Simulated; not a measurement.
Two isomers of C3H8BN: A = `CN1BCC1`, B = `C=CB(C)N`.

Program: an electronic-structure code. Geometries: PBE0-D4/def2-TZVP. ΔE: electronic, gas phase. CCSD(T)/CBS is the MP2 limit (def2-TZVPP, def2-QZVPP) plus CCSD(T) − MP2 in def2-TZVPP, frozen cores. Functionals use def2-TZVPP. B3LYP here is the variant with VWN-RPA as its local correlation; programs differ in this. Each species was taken in one conformer, which may not be the lowest.

Q: Which isomer does CCSD(T)/CBS put lower? Give the gap. (An estimate is asked.)

A: the program gave: B, by 28.1 kcal/mol.

Q: Give E(B) − E(A) in kcal/mol with CCSD(T)/def2-SVP, B2PLYP, B3LYP-D4, ωB97M-V, HF/def2-TZVPP, CCSD(T)/def2-TZVPP, LDA (SPW92). (An estimate is asked.)

A: The calculation gave: CCSD(T)/def2-SVP -22.6, B2PLYP -28.5, B3LYP-D4 -29.1, ωB97M-V -26.7, HF/def2-TZVPP -30.6, CCSD(T)/def2-TZVPP -27.5, LDA (SPW92) -19.9. None reverses the order clearly.

Q: Does the order hold for the free energy at 298.15 K (harmonic terms from PBE0-D4)? (Estimate.)

A: the program gave: Yes: G(B) − G(A) = -29.7 kcal/mol, for one conformer each.

Largest T1 diagnostic: 0.013.

Leaving LDA and LC-ωPBE aside and taking each functional with its dispersion term where it has one, the values, not all of them listed here, spread over 6.4 kcal/mol, from BLYP-D4 to PBE-QIDH. LDA lies +4.8 kcal/mol from PBE without D4. From PBE to PBE0 (25 % exact exchange), in def2-TZVPP and without D4, E(B) − E(A) moves by +0.9 kcal/mol.

Wall times of runs on species here (13 atoms): BLYP-D4/def2-TZVPP single point (2 runs), 2 to 2.2 s each; B3LYP-D4/def2-TZVPP single point (2 runs), 3.5 to 4.5 s each; PBE0-D4/def2-TZVP relaxation (2 runs), 14 to 17 s each; CCSD(T)/def2-TZVPP single point (2 runs), 2.2 to 2.8 min each. They ran on 4 threads of Arm Neoverse V1 or Arm Neoverse V2. The hosts were shared with other jobs. The program was a development build.
